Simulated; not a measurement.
Consider the isomerisation: `C=C=NB(C)C` → `B/C(=C\C)N=C`.

Calculated with an electronic-structure code (gas phase, PBE0-D4/def2-TZVP geometries, no zero-point term in ΔE). CCSD(T)/CBS adds triple-zeta CCSD(T) − MP2 to the extrapolated MP2 energy (def2 sets, frozen cores). DFT in def2-TZVPP. One conformer a species, not always the lowest.

```
             level  ΔE (kcal/mol)
         r2SCAN-D4           52.7
           PBE0-D4           50.2
           ωB97M-V           48.7
            B2PLYP           49.4
     HF/def2-TZVPP           45.8
SCS-MP2/def2-TZVPP           45.6
   CCSD/def2-TZVPP           45.9
    MP2/def2-QZVPP           48.1
```

(1) What does CCSD(T)/CBS give? (Best estimate.)

Largest T1 diagnostic among the species: 0.014.

## Answers

(1) The calculation gave: +45.8 kcal/mol. The listed levels differ from it by 6.9, 4.4, 2.9, 3.6, 0.0, -0.2, 0.1, 2.3 kcal/mol.

From PBE to PBE0 (25 % exact exchange), in def2-TZVPP and without D4, ΔE moves by −0.9 kcal/mol. The D4 term adds −1.3 kcal/mol with B3LYP and −0.6 kcal/mol with PBE0; it sums over pairs of atoms, weighted by their polarisabilities, and B3LYP, whose exchange is more repulsive, gets the larger term.

B3LYP here is the variant with VWN-RPA as its local correlation; programs differ in this.

CCSD(T)/CBS has its own doubt, a few kJ/mol and more with outer-core shells, so smaller differences from it don't rank the levels.

Wall-clock times of runs on species here (14 atoms): PBE0-D4/def2-TZVPP single point (2 runs), 2 to 3.8 s each; B97M-V/def2-TZVPP single point, 4.9 s; PBE0-D4/def2-TZVP relaxation (2 runs), 24 to 42 s each; CCSD(T)/def2-TZVPP single point (2 runs), 6.2 to 19 min each. They ran on 4 threads of Arm Neoverse V1 or Intel Xeon Platinum 8559C (where recorded). Some hosts were shared, and the program was a development build.
